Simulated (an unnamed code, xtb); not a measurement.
One start relaxed at several levels (xtb for GFN2-xTB, else the unnamed code in def2-TZVP; the unnamed code runs restricted): Ge(OH)4 (intended: SMILES [OH][Ge]([OH])([OH])[OH]), torsions set: O1-Ge2-O3-H7 = 180 deg, O1-Ge2-O4-H8 = 90 deg.

```xyz
9

O     -1.6995     0.0014    -0.4167
Ge    -0.0745     0.0547     0.1539
O      0.0620     0.0460     1.8712
O      0.7377    -1.3506    -0.4272
O      0.5962     1.5289    -0.4197
H     -2.1383    -0.8455    -0.3695
H      0.9543     0.0751     2.2127
H      1.1665    -1.2551    -1.2763
H      0.3958     1.7450    -1.3285
```
Charge 0, spin multiplicity 1.

Bonds are judged by distance (1.2 times the sum of covalent radii, 1.32 for bridging hydrogen, 1.5 where pieces are held stiffly; atoms across a flat four-ring of two O, N, S or halogen bridges, and doubly bridged s-block atoms, are not joined).

| level | first stationary point | lowering from it (kcal/mol) | final structure | point group | Ge–O bonds (Å) | O–H bonds (Å) | lowest mode (cm⁻¹) | rough cost (core-s, shared machine) |
|---|---|---|---|---|---|---|---|---|
| GFN2-xTB | minimum | 0.0 | same bonds | S4 | 1.721 to 1.722 | 0.955 | 169 | - |
| PBE | minimum | 0.0 | same bonds | S4 | 1.782 | 0.973 | 140 | 300 |
| B3LYP (VWN5) | minimum | 0.0 | same bonds | S4 | 1.767 | 0.964 | 144 | 500 |
